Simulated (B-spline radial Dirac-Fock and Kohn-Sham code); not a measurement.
# Ra: non-radiative channels of the N3 vacancy

System: atomic radium, [Rn] 7s2.

Input file task.json (cfg lists n, l and occupation; rrms is the nuclear radius in fm):

```json
{"items": [{
  "Z": 88,
  "q": 0,
  "cfg": [[1, 0, 2], [2, 0, 2], [2, 1, 6], [3, 0, 2], [3, 1, 6], [3, 2, 10], [4, 0, 2], [4, 1, 6], [4, 2, 10], [4, 3, 14], [5, 0, 2], [5, 1, 6], [5, 2, 10], [6, 0, 2], [6, 1, 6], [7, 0, 2]],
  "A": 226,
  "rrms": 5.7211,
  "do": ["binding", "quiet", "decay"],
  "holes": ["K", "L1", "L2", "L3", "M1", "M2", "M3", "M4", "M5", "N1", "N2", "N3", "N4", "N5", "N6", "N7"]
}]}
```

Launch: `python xray_run.py task.json out`

Method: one-electron (LDA, Dirac) transition rates at Dirac-Fock energies. Computed with a radial atomic solver. Kinetic energies are configuration averages from the vacuum level; the two-hole energies are estimated from single-hole states.

| transition | kinetic energy (eV) | width (meV) | share (%) |
| --- | --- | --- | --- |
| N3-N5O2 | 47.74 | 1150 | 12.6 |
| N3-N4O3 | 55.04 | 484 | 5.3 |
| N3-N5O3 | 88.50 | 1340 | 14.7 |
| N3-N4O5 | 150.9 | 252 | 2.8 |
| N3-N5O4 | 178.2 | 1100 | 12.1 |
| N3-N5O5 | 184.5 | 1320 | 14.5 |
| N3-N5P1 | 222.2 | 192 | 2.1 |
| N3-N5P3 | 248.0 | 177 | 1.9 |
| N3-N6O3 | 409.5 | 491 | 5.4 |
| N3-N7O3 | 417.5 | 598 | 6.6 |

Coster-Kronig rates are the weakest part of this model and often come out 1.5 to 2.5 times too large. The listed channels hold 78 % of the non-radiative rate. Summed by principal shells, of 9.12 eV in all: NNO 84.6 %, NNP 9.1 %, NOO 3.9 %, NNN 1.3 %, NOP 0.7 %, NNQ 0.4 %.
